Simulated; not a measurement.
All-electron atom: Np+ in [Rn] 5f4 6d1 7s1 (the NIST ground configuration). Calculated with a radial shooting solver on a logarithmic mesh with Libxc functionals: Dirac Kohn-Sham, PBE, spin-unpolarised, spherical densities, finite nucleus; open shells fill j = l - 1/2 first; Fermi nuclear charge, rms radius 5.7436 fm.

Unscreened Slater integrals over Kohn-Sham orbitals (eV). Large and small components are both included. Empty in this configuration: 5f7/2.

integral           value
F0(6d3/2,6d3/2)   8.6439
F2(6d3/2,6d3/2)   4.4996
F0(6d3/2,7s1/2)   7.2923
G2(6d3/2,7s1/2)   2.7486
F0(6d3/2,5f5/2)   10.692
F2(6d3/2,5f5/2)   3.6108
G1(6d3/2,5f5/2)   2.4048
G3(6d3/2,5f5/2)   1.7130
F0(6d3/2,6p3/2)   10.182
F2(6d3/2,6p3/2)   4.7994
G1(6d3/2,6p3/2)   5.3818
G3(6d3/2,6p3/2)   3.3405
F0(6d3/2,5f7/2)   10.635
F2(6d3/2,5f7/2)   3.6833
G3(6d3/2,5f7/2)   1.8127
G5(6d3/2,5f7/2)   1.3332
F0(7s1/2,7s1/2)   6.5838
F0(7s1/2,5f5/2)   8.2517
G3(7s1/2,5f5/2)  0.58617
F0(7s1/2,6p3/2)   7.9963
G1(7s1/2,6p3/2)  0.96229
F0(7s1/2,5f7/2)   8.2241
G3(7s1/2,5f7/2)  0.62943
F0(5f5/2,5f5/2)   17.996
F2(5f5/2,5f5/2)   8.7678
F4(5f5/2,5f5/2)   5.6584
F0(5f5/2,6p3/2)   14.726
F2(5f5/2,6p3/2)   6.5835
G2(5f5/2,6p3/2)   4.5384
G4(5f5/2,6p3/2)   3.3064
F0(5f5/2,5f7/2)   17.719
F2(5f5/2,5f7/2)   8.6123
F4(5f5/2,5f7/2)   5.5516
G2(5f5/2,5f7/2)   8.6028
G4(5f5/2,5f7/2)   5.5468
G6(5f5/2,5f7/2)   4.0461
F0(6p3/2,6p3/2)   13.230
F2(6p3/2,6p3/2)   7.2217
F0(6p3/2,5f7/2)   14.583
F2(6p3/2,5f7/2)   6.6031
G2(6p3/2,5f7/2)   4.6723
G4(6p3/2,5f7/2)   3.3841
F0(5f7/2,5f7/2)   17.453
F2(5f7/2,5f7/2)   8.4693
F4(5f7/2,5f7/2)   5.4547
F6(5f7/2,5f7/2)   3.9769

Cost: the calculation behind this needed 0.24 s (wall time) on one thread (processor not recorded).
